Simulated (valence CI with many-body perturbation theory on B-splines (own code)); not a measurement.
**Hyperfine factors and g values of Es76+**

Method: configuration interaction combined with many-body perturbation theory (CI+MBPT): five valence electrons over a frozen Dirac-Fock core [Ar], a basis of 7 s, 7 p, 8 d, 6 f, 4 g, 1 h functions for each j, with the one-electron correlation potential Σ1, the two-electron term Σ2, the three-electron term Σ3, Breit, model QED; selected CI, second order for the rest, scaled by the run's own slope (own B-spline code, finite nucleus).

No measured spectrum was set against this ion. As an estimate, large intervals hold to a few tenths of a per cent, small ones and those within an open d or f shell to about a per cent. Excitations out of the core, of the other parity, are not computed and may begin above about 372 eV (a cautious bound); beyond it only levels of the ground parity were kept, without lifetimes. Only levels of the ground parity were solved; by the run's estimate the other parity begins above the list, which can be wrong where configurations are misplaced.

A/g_I is the dipole constant over the nuclear g factor μ/I (μ in nuclear magnetons, uniformly magnetised nucleus), B/Q the quadrupole constant per barn. Both hold the static response of the core; the bare values leave it out. Large factors of s and p1/2 electrons are usually good to 5 to 10 %; those of open d and f shells near neutrality can be off by tens of per cent, and small factors of p3/2, d and f electrons come from cancelling terms and can be off by a factor of two or in sign, in half-filled shells by more. B is blank for J = 1/2, where it vanishes, and for nearly pure S terms. Energies count from the lowest level.

Levels are named by their leading jj configuration (3d3/2^4 stands for four electrons in 3d with j = 3/2), which in mixed levels can hold well under half, so a name can repeat and another be missing. Letters in brackets count levels of one name in rising energy.

```csv
Level,E (× 10³ cm⁻¹),g,A/g_I (MHz),A/g_I bare,B/Q (MHz/b),B/Q bare
(3d3/2^4 3d5/2) J=5/2,0.00,1.204,107000,110000,223000,223000
(3d3/2^3 3d5/2^2) J=5/2 [a],2118.6,1.296,59600,62800,68400,67900
(3d3/2^3 3d5/2^2) J=11/2,2233.4,1.074,162000,164000,-34000,-35200
(3d3/2^3 3d5/2^2) J=7/2 [a],2236.7,1.151,122000,124000,232000,232000
(3d3/2^3 3d5/2^2) J=3/2 [a],2272.8,1.087,165000,167000,193000,193000
(3d3/2^3 3d5/2^2) J=9/2,2316.8,1.112,143000,145000,244000,244000
(3d3/2^3 3d5/2^2) J=5/2 [b],2374.3,1.108,146000,148000,-27500,-27300
(3d3/2^3 3d5/2^2) J=7/2 [b],2419.5,1.045,177000,179000,-265000,-265000
(3d3/2^3 3d5/2^2) J=1/2,2449.8,1.671,-93300,-86900,,
(3d3/2^3 3d5/2^2) J=3/2 [b],2664.9,0.803,285000,285000,-275000,-275000
(3d3/2^2 3d5/2^3) J=5/2 [a],4344.7,1.330,34500,38000,5880,5910
(3d3/2^2 3d5/2^3) J=11/2,4431.1,1.081,156000,158000,1530,1560
(3d3/2^2 3d5/2^3) J=7/2 [a],4445.5,1.197,101000,103000,-3590,-3600
(3d3/2^2 3d5/2^3) J=9/2 [a],4461.2,1.129,133000,135000,-9750,-9780
(3d3/2^2 3d5/2^3) J=13/2,4474.6,1.054,170000,171000,-1.24,14.7
(3d3/2^2 3d5/2^3) J=1/2 [a],4547.8,0.383,493000,490000,,
(3d3/2^2 3d5/2^3) J=3/2 [a],4557.7,1.141,129000,131000,848,785
(3d3/2^2 3d5/2^3) J=5/2 [b],4558.9,1.012,189000,191000,-7950,-7900
(3d3/2^2 3d5/2^3) J=9/2 [b],4612.8,1.082,156000,158000,2380,2400
(3d3/2^2 3d5/2^3) J=7/2 [b],4638.9,0.967,211000,212000,-2300,-2310
(3d3/2^2 3d5/2^3) J=3/2 [b],4669.7,0.853,265000,265000,10000,10100
(3d3/2^2 3d5/2^3) J=5/2 [c],4683.1,1.039,176000,178000,6530,6470
(3d3/2^2 3d5/2^3) J=7/2 [c],4749.0,1.012,190000,191000,2080,2070
(3d3/2^2 3d5/2^3) J=1/2 [b],4759.8,1.719,-145000,-139000,,
(3d3/2^2 3d5/2^3) J=9/2 [c],4853.7,1.095,150000,152000,27700,27800
(3d3/2^2 3d5/2^3) J=3/2 [c],5046.1,1.163,118000,120000,-23700,-23800
(3d3/2^2 3d5/2^3) J=5/2 [d],5104.0,1.162,118000,120000,21100,21100
```

Cost: the calculation behind this needed 38 s (wall time) on one thread of Intel Xeon at 2.3 GHz. The host was shared, so the time is rough.
